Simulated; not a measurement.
Two structures, one formula

The two ends of one reaction step of C$_{2}$H$_{10}$AlClHfO$_{4}$, singlet (PBE0-D4/def2-TZVP).

A:

| atom | x (Å) | y (Å) | z (Å) |
| --- | --- | --- | --- |
| Al1 | -0.0170 | -1.1389 | 1.2318 |
| C2 | 2.2963 | -0.4634 | -0.6088 |
| C3 | -0.1711 | -2.9783 | 0.6523 |
| Cl4 | 0.9811 | -0.7211 | 3.0456 |
| H5 | 1.8324 | 0.4277 | -1.0301 |
| O6 | -0.8200 | 0.1475 | 0.5018 |
| Hf7 | -1.3577 | 1.8275 | -0.3167 |
| O8 | -1.5435 | 3.1969 | 1.0298 |
| O9 | 0.0615 | 2.2877 | -1.5674 |
| O10 | -3.0399 | 1.5885 | -1.2433 |
| H11 | 2.4083 | -0.3479 | 0.4732 |
| H12 | 3.2912 | -0.6085 | -1.0296 |
| H13 | 1.6961 | -1.3430 | -0.8550 |
| H14 | -0.4871 | -3.0493 | -0.3910 |
| H15 | 0.7753 | -3.5121 | 0.7688 |
| H16 | -0.9131 | -3.5057 | 1.2601 |
| H17 | -1.3611 | 3.6896 | 1.8224 |
| H18 | 0.3346 | 2.7695 | -2.3418 |
| H19 | -3.9664 | 1.7336 | -1.4021 |

B:

```json
{"atom": "Al1", "x (Å)": "0.6939", "y (Å)": "-1.0601", "z (Å)": "0.3881"}
{"atom": "C2", "x (Å)": "2.5849", "y (Å)": "-0.7905", "z (Å)": "0.7903"}
{"atom": "C3", "x (Å)": "-0.1082", "y (Å)": "-2.8250", "z (Å)": "0.1527"}
{"atom": "Cl4", "x (Å)": "-0.5907", "y (Å)": "0.1994", "z (Å)": "1.7920"}
{"atom": "H5", "x (Å)": "0.3833", "y (Å)": "0.0215", "z (Å)": "-1.8688"}
{"atom": "O6", "x (Å)": "0.1324", "y (Å)": "0.0962", "z (Å)": "-0.9457"}
{"atom": "Hf7", "x (Å)": "-1.1482", "y (Å)": "1.7179", "z (Å)": "-0.3951"}
{"atom": "O8", "x (Å)": "-0.3065", "y (Å)": "3.2366", "z (Å)": "0.4401"}
{"atom": "O9", "x (Å)": "-1.1926", "y (Å)": "2.2011", "z (Å)": "-2.2744"}
{"atom": "O10", "x (Å)": "-3.0093", "y (Å)": "1.5087", "z (Å)": "0.0415"}
{"atom": "H11", "x (Å)": "2.8681", "y (Å)": "-1.2847", "z (Å)": "1.7253"}
{"atom": "H12", "x (Å)": "2.8359", "y (Å)": "0.2694", "z (Å)": "0.8935"}
{"atom": "H13", "x (Å)": "3.2294", "y (Å)": "-1.2057", "z (Å)": "0.0076"}
{"atom": "H14", "x (Å)": "0.3533", "y (Å)": "-3.3718", "z (Å)": "-0.6772"}
{"atom": "H15", "x (Å)": "0.0218", "y (Å)": "-3.4437", "z (Å)": "1.0464"}
{"atom": "H16", "x (Å)": "-1.1818", "y (Å)": "-2.7678", "z (Å)": "-0.0494"}
{"atom": "H17", "x (Å)": "-0.1278", "y (Å)": "3.6897", "z (Å)": "1.2592"}
{"atom": "H18", "x (Å)": "-1.7388", "y (Å)": "2.5252", "z (Å)": "-2.9848"}
{"atom": "H19", "x (Å)": "-3.6991", "y (Å)": "1.2836", "z (Å)": "0.6585"}
```

Program: an electronic-structure code. Basis: def2-TZVPP. Cores are frozen in the correlated methods. Core potentials replace the inner electrons of the atoms past krypton. B3LYP uses VWN-RPA correlation.

(1) Which structure is lower at CCSD(T), and by how much? (Judge from chemistry; the value comes from the calculation.)

(2) Do the other methods give the same order? (Judge from chemistry; the calculation decides.)

T1 diagnostic: at most 0.014.

Answers

(1) Computed: A, by 4.03 kcal/mol (electronic energy, against the other). By their contacts, A is a complex of CH₆AlClHfO₄ ([CH3][Al]([Cl])[O][Hf]([OH])([OH])[OH]) + CH₄ and B is C₂H₁₀AlClHfO₄ ([CH3][Al]1([CH3])[OH][Hf]([OH])([OH])([OH])[Cl]1).

(2) Computed: Not all: SPW92 gives the other order.

```tsv
method	E(B) − E(A) (kcal/mol)
SPW92	-0.34
PBE-D4	5.64
BLYP-D4	9.53
r2SCAN-D4	4.57
B97M-V	5.56
PBE0-D4	4.01
B3LYP-D4	7.82
r2SCAN0-D4	3.61
BHLYP-D4	6.08
CAM-B3LYP-D4	6.68
wB97X-V	4.71
wB97M-V	4.02
B2PLYP	7.84
PBE-QIDH	3.40
RPA on PBE	3.52
HF	10.04
MP2	4.56
CCSD	4.71
CCSD(T)	4.03
```

Labels in which every atom is bracketed show which atoms are joined, not bond orders.

For scale, one of the runs: CCSD(T)/def2-TZVPP, 466 basis functions, launched by `dft run in.yaml --threads 4 --pin off --events-out ev --progress --plain --max-ram 63488MiB --backend cuda --devices 0, --max-vram 37GiB`. Hardware: 4 CPU threads of an AMD EPYC 7R13 and a share of one NVIDIA H100, shared host. Wall time 51 s; peak host memory 1.2 GiB.
